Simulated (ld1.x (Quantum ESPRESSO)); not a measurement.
## What one change does to a pseudopotential (astatine (At), TM semilocal)

* Element: At
* Generator: ld1.x (Quantum ESPRESSO) 7.5
* Type: norm-conserving Troullier–Martins (semilocal form)
* Functional: LDA (PZ)
* Relativity: scalar-relativistic
* Frozen core: [Xe] 4f14
* Valence charge: 17
* Reference configuration: 5d10 6s2 6p5
* Partial waves: 6p (bound): rc 2.20 bohr; 5d (bound): rc 1.55 bohr; 6s (bound): rc 1.50 bohr
* Local potential: the s channel
* Core correction: Bessel-smoothed model core inside 0.85 bohr

All-electron outer shells of the reference configuration (LDA (PZ), scalar-relativistic, ld1.x):

```json
{"shell": "5s", "level (eV)": "-186.73", "outermost node (bohr)": "0.43", "outermost maximum (bohr)": "0.74"}
{"shell": "5p", "level (eV)": "-116.90", "outermost node (bohr)": "0.46", "outermost maximum (bohr)": "0.81"}
{"shell": "5d", "level (eV)": "-39.73", "outermost node (bohr)": "0.49", "outermost maximum (bohr)": "0.97"}
{"shell": "6s", "level (eV)": "-19.66", "outermost node (bohr)": "0.93", "outermost maximum (bohr)": "1.70"}
{"shell": "6p", "level (eV)": "-6.85", "outermost node (bohr)": "1.07", "outermost maximum (bohr)": "2.16"}
```

Change: core correction Bessel-smoothed model core inside 1.74 bohr.

Cutoffs: the cutoffs (Ry, on a coarse ladder) from which the occupation-weighted sum of valence levels, in a spherical-Bessel basis at the reference potential, stays within 10 and 1 mRy of its value at 400 Ry; they do not see the model core or the augmentation charge, which bear on the density cutoff. Errors are all-electron minus pseudo energies relative to the spin-unpolarised reference configuration.

Question: What does the change do?

Answer: The potential gets neither clearly harder nor softer (70 Ry and 120 Ry → 70 Ry and 120 Ry); of the 9 tests that both files solve, the error grows in 0 and shrinks in 2 by more than 15 % and 0.3 meV (median size 4.0 → 4.1 meV); neither file shows a bound ghost. A semilocal file is local in each channel, so a ghost entry of none says nothing of the separable form that plane-wave codes build from it. A wider model core is smoother and lowers the density cutoff, which this test does not measure.

| quantity | base | changed |
| --- | --- | --- |
| cutoff, loose | 70 Ry | 70 Ry |
| cutoff, tight | 120 Ry | 120 Ry |
| bound ghosts | none | none |
| error for 5d10 6s2 6p4, meV [ΔE 10.69 eV] | -3.4 | -3.4 |
| error for 5d10 6s2 6p3, meV [ΔE 29.65 eV] | -5.1 | -4.9 |
| error for 5d10 6s2 6p2, meV [ΔE 57.61 eV] | -4.7 | -4.1 |
| error for 5d10 6s2 6p1, meV [ΔE 95.13 eV] | -4.0 | -2.6 |
| error for 5d10 6s2 6p4.5, meV [ΔE 4.37 eV] | -1.7 | -1.7 |
| error for 5d9 6s2 6p6, meV [ΔE 34.70 eV] | -195 | -173 |
| error for 5d9 6s2 6p5, meV [ΔE 46.50 eV] | -134 | -113 |
| error for 5d10 6s2 6p5 (spin-polarised), meV [ΔE -0.11 eV] | +1.6 | +1.7 |
| error for 5d10 6s2 6p4 (spin-polarised), meV [ΔE 10.18 eV] | +3.9 | +4.3 |
| s: phases at 2.40 bohr within 0.05 rad from the reference energy up to (Ry; the scan ends near 5) | 1.7 | 1.7 |
| p: phases at 2.40 bohr within 0.05 rad from the reference energy up to (Ry; the scan ends near 5) | 3.8 | 3.8 |
| d: phases at 2.40 bohr within 0.05 rad from the reference energy up to (Ry; the scan ends near 5) | to the end of the scan | to the end of the scan |

Time and hardware: two timed runs behind this took 2.2 s of wall time each, on one thread (processor not recorded).
